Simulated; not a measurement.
CH8N2Si, SMILES `C(N)N[SiH3]` with one electron removed (charge 1, multiplicity 2), frozen-core CCSD(T)/cc-pVTZ // B3LYP-D3(BJ)/def2-TZVP. The run hit its time limit unfinished.

Input:
```yaml
crystal:
  periodic: [false, false, false]
  atoms:
    - { symbol: N, position_ang: [-2.122065, 0.156022, -0.17832] }
    - { symbol: C, position_ang: [-0.831823, -0.431468, -0.481249] }
    - { symbol: N, position_ang: [0.220701, -0.192853, 0.50311] }
    - { symbol: Si, position_ang: [1.820206, 0.317283, 0.124195] }
    - { symbol: H, position_ang: [-2.016206, 1.141158, 0.037247] }
    - { symbol: H, position_ang: [-2.544546, -0.287166, 0.629212] }
    - { symbol: H, position_ang: [-0.991833, -1.50253, -0.639793] }
    - { symbol: H, position_ang: [-0.487508, -0.017837, -1.43209] }
    - { symbol: H, position_ang: [0.061272, -0.657484, 1.385101] }
    - { symbol: H, position_ang: [2.476732, 0.715569, 1.39113] }
    - { symbol: H, position_ang: [1.733243, 1.466439, -0.809026] }
    - { symbol: H, position_ang: [2.681826, -0.707133, -0.529514] }
basis:
  gaussian: { orbitals: cc-pVTZ }
correlation:
  method: ccsd_t
total_charge: 1
magnetization:
  spin_polarized: true
  initial_magnetization: 1
```

The last lines of the output:

```
1339 factors; integrals over basis functions are off by at most 1.1e-3 eV
mean field evaluation 1: about -11967.5137 eV, gradient 3.9e1 eV
mean field evaluation 2: about -11967.5238 eV, gradient 3.9e1 eV
mean field evaluation 4: about -11975.9629 eV, gradient 4.9e0 eV
mean field evaluation 8: about -11976.8890 eV, gradient 5.0e-1 eV
mean field evaluation 16: about -11972.5267 eV, gradient 2.8e1 eV
mean field evaluation 32: about -11974.2879 eV, gradient 4.7e0 eV
mean field evaluation 64: about -11973.4077 eV, gradient 4.7e0 eV
mean field evaluation 96: about -11975.1550 eV, gradient 6.0e-1 eV
mean field evaluation 128: about -11969.8246 eV, gradient 1.3e1 eV
mean field -11976.89718003 eV, -440.1428531335 hartree, gradient 3.5e-6 eV, S^2 0.765102; 5 other end points of the search recorded, 0 dependent functions left out
determinant -11976.89718003 eV, -440.1428531335 hartree, with singles and doubles -11997.22358763 eV, -440.8898348353 hartree
determinant -11976.49260683 eV, -440.1279853426 hartree, with singles and doubles -11996.80817353 eV, -440.8745686484 hartree
determinant -11976.30814061 eV, -440.1212063341 hartree, with singles and doubles -11997.13013409 eV, -440.8864004808 hartree
determinant -11975.16787297 eV, -440.0793022714 hartree, with singles and doubles -11995.91429906 eV, -440.8417193678 hartree
determinant -11976.89718003 eV, -440.1428531335 hartree, with singles and doubles -11996.94700550 eV, -440.8796706294 hartree
determinant -11976.49260683 eV, -440.1279853426 hartree, with singles and doubles -11996.53033450 eV, -440.8643582525 hartree
determinant -11976.30814061 eV, -440.1212063341 hartree, with singles and doubles -11996.84664513 eV, -440.8759824536 hartree
determinant -11976.89718003 eV, -440.1428531335 hartree, with singles and doubles -11996.98966195 eV, -440.8812382250 hartree
determinant -11976.49260683 eV, -440.1279853426 hartree, with singles and doubles -11996.82954867 eV, -440.8753541704 hartree
```
